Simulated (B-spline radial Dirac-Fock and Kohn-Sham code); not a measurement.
# Conversion-electron coefficients: Cf, 1960 keV

Z = 98 (californium), transition energy 1960 keV. These are calculated numbers from a radial B-spline solver; the model is a Dirac-Hartree-Slater potential of the neutral atom with a Latter tail (no hole, which puts coefficients of high multipoles low close above an edge), finite nucleus with surface currents. Subshells that would emit electrons below 1 keV are left out, and so is internal pair formation.

```csv
subshell,electron energy (keV),E2,E4,M2,M3,M4
K,1825.06,0.00350,0.0119,0.0194,0.0298,0.0426
L1,1933.99,0.000595,0.00247,0.00365,0.00602,0.00930
L2,1934.89,0.000134,0.00125,0.000568,0.00116,0.00218
L3,1940.09,1.46e-05,6.47e-05,2.08e-05,8.37e-05,0.000290
M1,1953.24,0.000143,0.000614,0.000890,0.00149,0.00233
M2,1953.65,3.67e-05,0.000349,0.000156,0.000322,0.000609
M3,1954.88,4.22e-06,1.92e-05,6.08e-06,2.53e-05,8.91e-05
M4,1955.52,3.46e-08,4.04e-07,6.55e-08,4.09e-07,1.72e-06
M5,1955.75,3.52e-08,1.09e-07,3.13e-08,4.88e-08,1.60e-07
total,,0.00450,0.0170,0.0251,0.0396,0.0585
```

Q: For a pure M4 transition, what fraction of decays emits a photon?

A: 1/(1 + α) = 0.945 with the total α = 0.0585; the total includes the outer subshells that are not listed, and pair formation is not counted.
